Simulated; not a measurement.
C4H6O3, triplet, at a GFN2-xTB geometry (a higher spin typed on purpose: for a closed-shell molecule this is an excited state); CCSD/STO-3G.

Starting point, a job that works:

The input:
Input:
```yaml
crystal:
  periodic: [false, false, false]
  atoms:
    - {symbol: C, position_ang: [2.21947201, -0.19953987, 0.33036677]}
    - {symbol: C, position_ang: [0.97134687, -0.28221765, -0.55619897]}
    - {symbol: C, position_ang: [-0.00492424, -1.40131189, -0.11798251]}
    - {symbol: O, position_ang: [-1.20818179, -0.77009696, 0.13418722]}
    - {symbol: C, position_ang: [-0.88937973, 0.61817150, 0.36212001]}
    - {symbol: O, position_ang: [-1.84941961, 1.47137975, 0.40200876]}
    - {symbol: O, position_ang: [0.20631018, 0.87360744, -0.53766081]}
    - {symbol: H, position_ang: [1.91864120, -0.02521420, 1.36082909]}
    - {symbol: H, position_ang: [2.84041681, 0.62939925, 0.00313491]}
    - {symbol: H, position_ang: [2.78733203, -1.12320892, 0.26559997]}
    - {symbol: H, position_ang: [1.29776843, -0.41012903, -1.60069794]}
    - {symbol: H, position_ang: [-0.18621683, -2.15152748, -0.89864735]}
    - {symbol: H, position_ang: [0.37329888, -1.92905382, 0.77166802]}
basis:
  gaussian:
    orbitals: STO-3G
magnetization: {spin_polarized: true, initial_magnetization: 2}
correlation: {method: ccsd}
```

It converges to -374.95313 Eh.

Edit:
```diff
 magnetization: {spin_polarized: true, initial_magnetization: 2}
-correlation: {method: ccsd}
+correlation: {method: MP2.5}
```

Q: What happens when this is run?

A: MP2.5, the mean of MP2 and MP3, is a method of other programs and is not among those this one accepts. The program stops before any SCF cycle: `Error: YAML parse error: error: line 21 column 23: unknown variant 'MP2.5', expected one of mp2, rpa, ccsd, ccsd_t, bccd, bccd_t, ccsdt, ccsdt_q, ccsdt_q_b, ccsdtq, fci, sc_nevpt2, fic_nevpt4_sd, fic_mrcisd_q, fic_mrcisd_q_relaxed`.

Edit:
```diff
   gaussian:
-    orbitals: STO-3G
+  orbitals: STO-3G
 magnetization: {spin_polarized: true, initial_magnetization: 2}
```

Q: What does the program do after this edit?

A: The block under gaussian lost its indent. The program stops before any SCF cycle: `Error: YAML parse error: error: line 18 column 11: 'gaussian:' is empty; name the basis at 'orbitals', or remove the key`.

Edit:
```diff
 magnetization: {spin_polarized: true, initial_magnetization: 2}
-correlation: {method: ccsd}
+correlation: {method: ccsd, frozen_orbitals: {"C": 0}}
```

Q: What does the program do after this edit?

A: frozen_orbitals names only one element. The program stops before any SCF cycle: `Error: "frozen_orbitals" has no count for O`.
